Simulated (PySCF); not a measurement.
Species: C5H14OP (charge +1).
Atom-mapped SMILES: `[CH3:1][CH2:2][CH2:3][CH2:4][PH2+:5][CH2:6][OH:7]` (hydrogens: H8, H9, H10 on C1; H11, H12 on C2; H13, H14 on C3; H15, H16 on C4; H17, H18 on P5; H19, H20 on C6; H21 on O7)

The same species was optimised twice, with GFN2-xTB and with PBE0-D3(BJ)/def2-SVP (PySCF), and the same property calculations (PySCF, gas phase) were run on both structures.

```json
{"coordinate": "C6–O7 (Å)", "GFN2-xTB": "1.405", "PBE0-D3(BJ)/def2-SVP": "1.383", "change": "-0.022"}
{"coordinate": "C4–P5 (Å)", "GFN2-xTB": "1.816", "PBE0-D3(BJ)/def2-SVP": "1.808", "change": "-0.008"}
{"coordinate": "C1–C2 (Å)", "GFN2-xTB": "1.523", "PBE0-D3(BJ)/def2-SVP": "1.520", "change": "-0.003"}
{"coordinate": "P5–C6 (Å)", "GFN2-xTB": "1.824", "PBE0-D3(BJ)/def2-SVP": "1.827", "change": "+0.003"}
{"coordinate": "C2–C3 (Å)", "GFN2-xTB": "1.526", "PBE0-D3(BJ)/def2-SVP": "1.524", "change": "-0.002"}
{"coordinate": "C3–C4 (Å)", "GFN2-xTB": "1.532", "PBE0-D3(BJ)/def2-SVP": "1.530", "change": "-0.002"}
{"coordinate": "P5–C6–O7 (°)", "GFN2-xTB": "96.6", "PBE0-D3(BJ)/def2-SVP": "104.7", "change": "+8.1"}
{"coordinate": "C4–P5–C6 (°)", "GFN2-xTB": "115.7", "PBE0-D3(BJ)/def2-SVP": "112.9", "change": "-2.8"}
{"coordinate": "C2–C3–C4 (°)", "GFN2-xTB": "112.0", "PBE0-D3(BJ)/def2-SVP": "114.5", "change": "+2.5"}
{"coordinate": "C3–C4–P5 (°)", "GFN2-xTB": "111.9", "PBE0-D3(BJ)/def2-SVP": "114.1", "change": "+2.2"}
{"coordinate": "C1–C2–C3 (°)", "GFN2-xTB": "111.7", "PBE0-D3(BJ)/def2-SVP": "112.7", "change": "+1.0"}
{"coordinate": "C1–C2–C3–C4 (°)", "GFN2-xTB": "-177", "PBE0-D3(BJ)/def2-SVP": "-175", "change": "+2"}
{"coordinate": "C2–C3–C4–P5 (°)", "GFN2-xTB": "-51", "PBE0-D3(BJ)/def2-SVP": "-57", "change": "-6"}
{"coordinate": "C3–C4–P5–C6 (°)", "GFN2-xTB": "-163", "PBE0-D3(BJ)/def2-SVP": "-167", "change": "-4"}
{"coordinate": "C4–P5–C6–O7 (°)", "GFN2-xTB": "-177", "PBE0-D3(BJ)/def2-SVP": "180", "change": "-3"}
```

Rotational constants: A = 5759, B = 802.7, C = 733.6 MHz (GFN2-xTB) against A = 6557, B = 742.1, C = 694.1 MHz (PBE0-D3(BJ)/def2-SVP). Point groups within 0.08 Å: C1 and C1.

On the GFN2-xTB structure: HOMO (eV) -13.04 [PBE0/pcSseg-1]; LUMO (eV) -4.36 [PBE0/pcSseg-1]; GIAO shielding of C1 (ppm) 170.9 [PBE0/pcSseg-1]; GIAO shielding of C2 (ppm) 156.6 [PBE0/pcSseg-1]; GIAO shielding of C3 (ppm) 157.6 [PBE0/pcSseg-1]; GIAO shielding of C4 (ppm) 166.7 [PBE0/pcSseg-1]; GIAO shielding of P5 (ppm) 352.7 [PBE0/pcSseg-1]; GIAO shielding of C6 (ppm) 128.4 [PBE0/pcSseg-1]; GIAO shielding of O7 (ppm) 323.7 [PBE0/pcSseg-1].

**Question.** What do these properties become on the PBE0-D3(BJ)/def2-SVP structure?

**Answer.** 
| property | level | on GFN2-xTB | on PBE0-D3(BJ)/def2-SVP | change |
| --- | --- | --- | --- | --- |
| HOMO (eV) | PBE0/pcSseg-1 | -13.04 | -12.95 | +0.09 |
| LUMO (eV) | PBE0/pcSseg-1 | -4.36 | -4.35 | +0.01 |
| energy, GFN2-xTB geometry as zero (kcal/mol) | PBE0/pcSseg-1 | 0.0 | -2.7 | -2.7 |
| GIAO shielding of C1 (ppm) | PBE0/pcSseg-1 | 170.9 | 169.1 | -1.8 |
| GIAO shielding of C2 (ppm) | PBE0/pcSseg-1 | 156.6 | 157.4 | +0.8 |
| GIAO shielding of C3 (ppm) | PBE0/pcSseg-1 | 157.6 | 156.7 | -0.9 |
| GIAO shielding of C4 (ppm) | PBE0/pcSseg-1 | 166.7 | 168.2 | +1.5 |
| GIAO shielding of P5 (ppm) | PBE0/pcSseg-1 | 352.7 | 351.9 | -0.8 |
| GIAO shielding of C6 (ppm) | PBE0/pcSseg-1 | 128.4 | 128.8 | +0.4 |
| GIAO shielding of O7 (ppm) | PBE0/pcSseg-1 | 323.7 | 329.5 | +5.8 |

The heavy atoms differ by 0.155 Å rms after alignment. Among bonds between heavy atoms C6–O7 changes most (-0.022 Å). Changes are differences of the printed values. Neither structure is proved a minimum here. Geometry: PBE0-D3(BJ)/def2-SVP, one conformer, isolated ion.

Wall-clock times with 21 atoms in the input: PBE0/pcSseg-1 NMR shielding (2 runs), 32 to 93 s each; PBE0-D3(BJ)/def2-SVP geometry optimisation, 82 s. They ran on one thread of Intel Xeon Platinum 8488C (where recorded). This isn't a like-for-like benchmark. Some hosts were shared with other jobs.
